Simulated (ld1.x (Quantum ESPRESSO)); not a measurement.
Wu–Cohen PAW dataset for Zr (Z = 40), scalar-relativistic all-electron reference.

ld1.x (Quantum ESPRESSO) 7.5 was run on this input:

```
&input
   title='Zr', zed=40., rel=1, dft='WC', iswitch=3,
   config='[Kr] 4d2 5s2 5p0',
   nld=3, rlderiv=2.45, eminld=-6.0, emaxld=5.0, deld=0.02
 /
 &inputp
   pseudotype=3, lpaw=.true., tm=.true., lloc=-2, rcloc=1.75,
   nlcc=.true., new_core_ps=.true., rcore=1.10,
   which_augfun='GAUSS', rmatch_augfun=1.20,
   file_pseudopw='Zr.UPF', file_wfcaegen='ae.wfc', file_wfcncgen='nc.wfc', file_beta='beta', file_chi='chi', file_wfcusgen='us.wfc'
 /
6
4S  1  0   2.00   0.00  1.70  2.25  0.0
5S  2  0   2.00   0.00  1.70  2.25  0.0
4P  2  1   6.00   0.00  1.80  2.10  0.0
5P  3  1   0.00   0.00  1.80  2.10  0.0
4D  3  2   2.00   0.00  1.60  2.10  0.0
4D  3  2   0.00   5.05  1.60  2.10  0.0
 &test
   configts(1)='4s2 4p6 4d2 5s2 5p0'
 /
```

Command:

```bash
ld1.x < Zr.in > Zr.out
```

Resulting log (shortened: banner, matrices, multipoles, cross overlaps and the repeated all-electron block are left out):

```
Program LD1 v.7.5
     --------------------------- All-electron run ----------------------------

     Zr
     scalar relativistic calculation

     atomic number is 40.00
     dft =WC   lsd =0 sic =0 latt =0  beta=0.20 tr2=1.0E-14
     Exchange-correlation= WC
                           (   1   4  11   4   0   0   0)
     mesh =1225 r(mesh) = 100.59681 a.u. xmin = -7.00 dx = 0.01250
     1 Ry =  13.60569312 eV, c = 137.03599908

     n l     nl                  e(Ry)          e(Ha)          e(eV)
     1 0     1S 1( 2.00)     -1309.8919      -654.9459    -17821.9870
     2 0     2S 1( 2.00)      -181.4928       -90.7464     -2469.3351
     2 1     2P 1( 6.00)      -161.8916       -80.9458     -2202.6475
     3 0     3S 1( 2.00)       -29.7259       -14.8630      -404.4415
     3 1     3P 1( 6.00)       -23.3393       -11.6696      -317.5473
     4 0     4S 1( 2.00)        -4.0037        -2.0019       -54.4736
     4 1     4P 1( 6.00)        -2.3834        -1.1917       -32.4279
     3 2     3D 1(10.00)       -12.8428        -6.4214      -174.7357
     4 2     4D 1( 2.00)        -0.2650        -0.1325        -3.6049
     5 0     5S 1( 2.00)        -0.3291        -0.1645        -4.4773
     5 1     5P 1( 0.00)        -0.1059        -0.0529        -1.4408

     final scf error:  5.1E-15 reached in  24 iterations

     Etot =   -7195.871211 Ry,   -3597.935605 Ha,  -97904.815448 eV

     Ekin =    7398.849025 Ry,    3699.424512 Ha,  100666.469294 eV
     Encl =  -17328.323620 Ry,   -8664.161810 Ha, -235763.853514 eV
     Eh   =    2960.180101 Ry,    1480.090051 Ha,   40275.302044 eV
     Exc  =    -226.576716 Ry,    -113.288358 Ha,   -3082.733272 eV

     normalization and overlap integrals

     s(1S/1S) =  1.000000  <r> =   0.0371  <r2> =    0.0019  r(max) =   0.0241
     s(2S/2S) =  1.000000  <r> =   0.1626  <r2> =    0.0312  r(max) =   0.1368
     s(2P/2P) =  1.000000  <r> =   0.1417  <r2> =    0.0246  r(max) =   0.1093
     s(3S/3S) =  1.000000  <r> =   0.4587  <r2> =    0.2413  r(max) =   0.4060
     s(3P/3P) =  1.000000  <r> =   0.4623  <r2> =    0.2491  r(max) =   0.4010
     s(4S/4S) =  1.000000  <r> =   1.2121  <r2> =    1.6674  r(max) =   1.0764
     s(4P/4P) =  1.000000  <r> =   1.3686  <r2> =    2.1526  r(max) =   1.1748
     s(3D/3D) =  1.000000  <r> =   0.4527  <r2> =    0.2479  r(max) =   0.3451
     s(4D/4D) =  1.000000  <r> =   2.2988  <r2> =    6.6197  r(max) =   1.6058
     s(5S/5S) =  1.000000  <r> =   3.6955  <r2> =   15.5830  r(max) =   3.1538
     s(5P/5P) =  1.000000  <r> =   5.0971  <r2> =   30.3247  r(max) =   4.1005

     ------------------------ End of All-electron run ------------------------

     --------------------- Generating PAW atomic setup --------------------

      Generating local potential from pseudized AE potential:
      Matching radius rcloc =   1.7500
      Enforcing V''(0)=0 (lloc=-2)

      Local pseudo, rcloc= 1.753 Estimated cut-off energy=    10.23 Ry

      Computing core charge for nlcc:

       r > 1.10 : true rho core
      Core charge pseudized with two Bessel functions
      Integrated core pseudo-charge :   4.74
      Wfc-us  4S rcutus= 2.250  Estimated cut-off energy=    11.20 Ry
      Wfc-us  5S rcutus= 2.250  Estimated cut-off energy=    22.96 Ry
      Wfc-us  4P rcutus= 2.088  Estimated cut-off energy=    19.36 Ry
      Wfc-us  5P rcutus= 2.088  Estimated cut-off energy=    35.47 Ry
      Wfc-us  4D rcutus= 2.088  Estimated cut-off energy=    26.02 Ry
      Wfc-us  4D rcutus= 2.088  Estimated cut-off energy=    23.85 Ry

     Required augmentation: GAUSS   radius:    1.200000
     Message from routine us2paw:
     GAUSS augmentation functions are ususally harder than BESSEL; use BESSEL instead unless you have discontinuity in local potential

     Estimated PAW energy = -305.453604 Ryd

     ------------------- End of pseudopotential generation -------------------

     Computing logarithmic derivative in   2.44096
     Computing logarithmic derivative in   2.44096
     Computing the partial wave expansion
     R is outside the sphere for l=    0 j= 0.00
     R is outside the sphere for l=    0 j= 0.00
     R is outside the sphere for l=    1 j= 0.00
     R is outside the sphere for l=    1 j= 0.00
     R is outside the sphere for l=    2 j= 0.00
     R is outside the sphere for l=    2 j= 0.00

     ---------------------- Testing the pseudopotential ----------------------

     Zr
     scalar relativistic calculation

     atomic number is 40.00   valence charge is 12.00
     dft = SLA  PW   WCX  PBC   lsd =0 sic =0 latt =0  beta=0.20 tr2=1.0E-14
     mesh =1225 r(mesh) = 100.59681 xmin = -7.00 dx = 0.01250

     n l     nl             e AE (Ry)        e PS (Ry)    De AE-PS (Ry)
     1 0     4S   1( 2.00)       -4.00374       -4.00370       -0.00004
     2 1     4P   1( 6.00)       -2.38341       -2.38337       -0.00004
     3 2     4D   1( 2.00)       -0.26495       -0.26494       -0.00002
     2 0     5S   1( 2.00)       -0.32907       -0.32907       -0.00000
     3 1     5P   1( 0.00)       -0.10590       -0.10589       -0.00000

     eps = 3.9E-16  iter =  6

     Etot =   -7195.871211 Ry,   -3597.935605 Ha,  -97904.815448 eV
     Etotps =  -305.453602 Ry,    -152.726801 Ha,   -4155.907978 eV

     Ekin =     137.408311 Ry,      68.704155 Ha,    1869.535306 eV
     Encl =    -290.231127 Ry,    -145.115563 Ha,   -3948.795647 eV
     Ehrt =      73.946053 Ry,      36.973027 Ha,    1006.087306 eV
     Ecxc =    -226.576839 Ry,    -113.288420 Ha,   -3082.734942 eV
     (Ecc =      -9.184319 Ry,      -4.592159 Ha,    -124.959021 eV)

     ---------------------- End of pseudopotential test ----------------------
```

Generation and configuration tests took about 3.3 s on one core of a shared server CPU.

Transferability test of the new file with ld1.x, input:

```
&input
   title='Zr', zed=40., rel=1, dft='WC', iswitch=2,
   config='[Kr] 4d2 5s2 5p0'
 /
 &test
   file_pseudo='Zr.UPF', nconf=8,
   configts(1)='4s2 4p6 4d2 5s2 5p0',
   configts(2)='4s2 4p6 4d2 5s1 5p0',
   configts(3)='4s2 4p6 4d2 5s0 5p0',
   configts(4)='4s2 4p6 4d1 5s0 5p0',
   configts(5)='4s2 4p6 4d2.5 5s1.5 5p0',
   configts(6)='4s2 4p6 4d3 5s1 5p0',
   configts(7)='4s1 4p6 4d2 5s2 5p0',
   configts(8)='4s2 4p6 4d2 5s1.5 5p0'
 /
```

```bash
ld1.x < Zr.test.in > Zr.test.out
```

Pseudopotential blocks of its output, shortened (energy terms left out):

```
     ---------------------- Testing the pseudopotential ----------------------

     n l     nl             e AE (Ry)        e PS (Ry)    De AE-PS (Ry)
     1 0     4S   1( 2.00)       -4.00374       -4.00370       -0.00004
     2 1     4P   1( 6.00)       -2.38341       -2.38337       -0.00004
     3 2     4D   1( 2.00)       -0.26495       -0.26494       -0.00002
     2 0     5S   1( 2.00)       -0.32907       -0.32907       -0.00000
     3 1     5P   1( 0.00)       -0.10590       -0.10589       -0.00000

     eps = 3.9E-16  iter =  6

     Etot =   -7195.871211 Ry,   -3597.935605 Ha,  -97904.815448 eV
     Etotps =  -305.453602 Ry,    -152.726801 Ha,   -4155.907978 eV

     ---------------------- End of pseudopotential test ----------------------

          ---------------------- Testing the pseudopotential ----------------------

     n l     nl             e AE (Ry)        e PS (Ry)    De AE-PS (Ry)
     1 0     4S   1( 2.00)       -4.49629       -4.49815        0.00186
     2 1     4P   1( 6.00)       -2.87630       -2.87768        0.00137
     3 2     4D   1( 2.00)       -0.73528       -0.73575        0.00048
     2 0     5S   1( 1.00)       -0.73307       -0.73280       -0.00027
     3 1     5P   1( 0.00)       -0.45701       -0.45685       -0.00016

     eps = 7.9E-15  iter = 11

     Etot =   -7195.343313 Ry,   -3597.671656 Ha,  -97897.633029 eV
     Etotps =  -304.925742 Ry,    -152.462871 Ha,   -4148.726072 eV
     dEtot_ae =       0.527898 Ry
     dEtot_ps =       0.527860 Ry,   Delta E=       0.000038 Ry

     ---------------------- End of pseudopotential test ----------------------

          ---------------------- Testing the pseudopotential ----------------------

     n l     nl             e AE (Ry)        e PS (Ry)    De AE-PS (Ry)
     1 0     4S   1( 2.00)       -5.06871       -5.07162        0.00291
     2 1     4P   1( 6.00)       -3.44684       -3.44876        0.00192
     3 2     4D   1( 2.00)       -1.26798       -1.26851        0.00053
     2 0     5S   1( 0.00)       -1.16613       -1.16542       -0.00071
     3 1     5P   1( 0.00)       -0.84377       -0.84315       -0.00062

     eps = 2.0E-15  iter = 15

     Etot =   -7194.397502 Ry,   -3597.198751 Ha,  -97884.764612 eV
     Etotps =  -303.980311 Ry,    -151.990155 Ha,   -4135.862821 eV
     dEtot_ae =       1.473709 Ry
     dEtot_ps =       1.473292 Ry,   Delta E=       0.000417 Ry

     ---------------------- End of pseudopotential test ----------------------

          ---------------------- Testing the pseudopotential ----------------------

     n l     nl             e AE (Ry)        e PS (Ry)    De AE-PS (Ry)
     1 0     4S   1( 2.00)       -5.99396       -5.99643        0.00247
     2 1     4P   1( 6.00)       -4.34913       -4.35100        0.00187
     3 2     4D   1( 1.00)       -2.06959       -2.07039        0.00080
     2 0     5S   1( 0.00)       -1.77212       -1.77257        0.00045
     3 1     5P   1( 0.00)       -1.38166       -1.38182        0.00016

     eps = 1.4E-15  iter = 13

     Etot =   -7192.737920 Ry,   -3596.368960 Ha,  -97862.184847 eV
     Etotps =  -302.319955 Ry,    -151.159978 Ha,   -4113.272533 eV
     dEtot_ae =       3.133291 Ry
     dEtot_ps =       3.133647 Ry,   Delta E=      -0.000356 Ry

     ---------------------- End of pseudopotential test ----------------------

          ---------------------- Testing the pseudopotential ----------------------

     n l     nl             e AE (Ry)        e PS (Ry)    De AE-PS (Ry)
     1 0     4S   1( 2.00)       -3.92176       -3.92415        0.00239
     2 1     4P   1( 6.00)       -2.30656       -2.30829        0.00172
     3 2     4D   1( 2.50)       -0.21442       -0.21483        0.00041
     2 0     5S   1( 1.50)       -0.30542       -0.30517       -0.00025
     3 1     5P   1( 0.00)       -0.09359       -0.09348       -0.00012

     eps = 2.7E-15  iter = 14

     Etot =   -7195.832289 Ry,   -3597.916145 Ha,  -97904.285892 eV
     Etotps =  -305.414834 Ry,    -152.707417 Ha,   -4155.380502 eV
     dEtot_ae =       0.038922 Ry
     dEtot_ps =       0.038769 Ry,   Delta E=       0.000153 Ry

     ---------------------- End of pseudopotential test ----------------------

          ---------------------- Testing the pseudopotential ----------------------

     n l     nl             e AE (Ry)        e PS (Ry)    De AE-PS (Ry)
     1 0     4S   1( 2.00)       -3.85096       -3.85370        0.00275
     2 1     4P   1( 6.00)       -2.24010       -2.24190        0.00181
     3 2     4D   1( 3.00)       -0.17171       -0.17185        0.00014
     2 0     5S   1( 1.00)       -0.28456       -0.28428       -0.00028
     3 1     5P   1( 0.00)       -0.08311       -0.08290       -0.00021

     eps = 4.0E-15  iter = 13

     Etot =   -7195.781189 Ry,   -3597.890595 Ha,  -97903.590641 eV
     Etotps =  -305.363954 Ry,    -152.681977 Ha,   -4154.688253 eV
     dEtot_ae =       0.090022 Ry
     dEtot_ps =       0.089648 Ry,   Delta E=       0.000374 Ry

     ---------------------- End of pseudopotential test ----------------------
```

The test run then stopped with an error in new_paw_hamiltonian: “negative rho”.
